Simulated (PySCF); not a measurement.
C3H6FNSi, SMILES F/C=C1/CN[SiH2]1.

Geometry: r2SCAN-D4/def2-SVP. The structure was generated by enumeration; whether it is a known compound was not checked.

Two levels are set side by side: PBE/def2-TZVP (PySCF) and B3LYP/def2-TZVP (PySCF). Same geometry, gas phase. Differences are taken from unrounded values.

```
quantity                       PBE
---------------------------  -----
orbital gap (eV)              4.22
highest occupied level (eV)  -5.42
lowest empty level (eV)      -1.19
dipole moment (D)             2.11
mean polarisability (bohr³)   70.2
```

These are the PBE values. What does B3LYP give? (The exact figures need the calculation; the answer reports its results.)


| quantity | B3LYP | PBE minus B3LYP |
|---|---|---|
| orbital gap (eV) | 6.10 | -1.87 |
| highest occupied level (eV) | -6.54 | 1.13 |
| lowest empty level (eV) | -0.45 | -0.75 |
| dipole moment (D) | 2.18 | -0.07 |
| mean polarisability (bohr³) | 68.0 | 2.2 |

Without exact exchange PBE keeps part of each electron's self-repulsion, which lifts occupied levels and narrows the gap. PBE's more diffuse valence density responds more strongly to a field. Differences between two approximate levels are no errors against the true value.

Rough cost on one machine, each run with all the roots and properties that it gave: B3LYP against PBE within a factor of 2.
